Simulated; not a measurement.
Cost and result for the atomization energy of `N#CS[SiH3]` (7 atoms, 6 bonds).

```xyz
7

N     0.891    2.287   -1.256
C     0.032    1.688   -0.769
S    -1.238    0.838   -0.064
Si   -0.077   -0.927    0.438
H     1.009   -0.549    1.368
H    -1.076   -1.807    1.087
H     0.459   -1.528   -0.803
```

Total charge 0; spin multiplicity 1. The structure was optimised at the PBE0-D4/def2-TZVP level. Program: an electronic-structure code. All runs use 2 threads of an Intel Xeon Platinum 8488C on a shared host. Times are those of one run each, without the atoms' runs, and a repeat can differ threefold. Electronic energies, without spin–orbit coupling; frozen cores. CCSD(T)/CBS adds CCSD(T) − MP2 in def2-TZVPP to the MP2 limit, and its time is that of the two runs behind it. T1 = 0.014. B3LYP takes the VWN-RPA correlation (the form of Gaussian; ORCA's B3LYP/G).

CCSD(T)/CBS is a level of theory with its own doubt, some kJ/mol a heavy atom from the limit and from the frozen cores, so smaller differences don't rank the functionals.

```tsv
level	functions	wall time
BLYP-D4/def2-TZVPP	188	1.4 s
CCSD(T)/def2-SVP	79	1.4 s
PBE-D4/def2-TZVPP (with forces)	188	2.1 s
PBE0-D4/def2-TZVPP	188	2.1 s
CAM-B3LYP-D4/def2-TZVPP	188	2.3 s
r2SCAN-D4/def2-TZVPP (with forces)	188	2.8 s
B3LYP-D4/def2-TZVPP (with forces)	188	3 s
r2SCANh-D4/def2-TZVPP	188	3.1 s
B97M-V/def2-TZVPP	188	4.2 s
ωB97X-V/def2-TZVPP	188	4.8 s
MP2/def2-QZVPP	344	12 s
CCSD(T)/def2-TZVPP	188	26 s
CCSD(T)/CBS(def2)	–	38 s
```

Task: What atomization energy does each give, and how far from CCSD(T)/CBS? (Best estimate.)

Result: the program gave:
```json
{"level": "BLYP-D4/def2-TZVPP", "atomization (kcal/mol)": "602.6", "difference from CCSD(T)/CBS": "6.9", "per bond": "1.2"}
{"level": "CCSD(T)/def2-SVP", "atomization (kcal/mol)": "550.8", "difference from CCSD(T)/CBS": "-44.9", "per bond": "-7.5"}
{"level": "PBE-D4/def2-TZVPP (with forces)", "atomization (kcal/mol)": "614.3", "difference from CCSD(T)/CBS": "18.6", "per bond": "3.1"}
{"level": "PBE0-D4/def2-TZVPP", "atomization (kcal/mol)": "596.1", "difference from CCSD(T)/CBS": "0.4", "per bond": "0.1"}
{"level": "CAM-B3LYP-D4/def2-TZVPP", "atomization (kcal/mol)": "596.2", "difference from CCSD(T)/CBS": "0.5", "per bond": "0.1"}
{"level": "r2SCAN-D4/def2-TZVPP (with forces)", "atomization (kcal/mol)": "596.4", "difference from CCSD(T)/CBS": "0.7", "per bond": "0.1"}
{"level": "B3LYP-D4/def2-TZVPP (with forces)", "atomization (kcal/mol)": "597.5", "difference from CCSD(T)/CBS": "1.8", "per bond": "0.3"}
{"level": "r2SCANh-D4/def2-TZVPP", "atomization (kcal/mol)": "590.0", "difference from CCSD(T)/CBS": "-5.7", "per bond": "-0.9"}
{"level": "B97M-V/def2-TZVPP", "atomization (kcal/mol)": "600.3", "difference from CCSD(T)/CBS": "4.6", "per bond": "0.8"}
{"level": "ωB97X-V/def2-TZVPP", "atomization (kcal/mol)": "601.3", "difference from CCSD(T)/CBS": "5.6", "per bond": "0.9"}
{"level": "MP2/def2-QZVPP", "atomization (kcal/mol)": "602.7", "difference from CCSD(T)/CBS": "7.0", "per bond": "1.2"}
{"level": "CCSD(T)/def2-TZVPP", "atomization (kcal/mol)": "575.9", "difference from CCSD(T)/CBS": "-19.8", "per bond": "-3.3"}
{"level": "CCSD(T)/CBS(def2)", "atomization (kcal/mol)": "595.7", "difference from CCSD(T)/CBS": "0.0", "per bond": "0.0"}
```

Leaving LDA and LC-ωPBE aside and taking each functional with its dispersion term where it has one, the values, not all of them listed here, spread over 41.8 kcal/mol, from BHLYP-D4 to PBE-D4. LDA lies +76.8 kcal/mol from PBE without D4, its usual overbinding. From BLYP to BHLYP (50 % exact exchange), in def2-TZVPP and without D4, the atomization energy moves by −26.7 kcal/mol: exact exchange takes away binding that semilocal exchange gives to molecules. In def2-TZVPP, CCSD(T) changes the Hartree–Fock value by +174.3 kcal/mol (the triples alone add +13.9 kcal/mol) and MP2 changes it by +189.5 kcal/mol; breaking electron pairs costs correlation energy, which Hartree–Fock lacks.
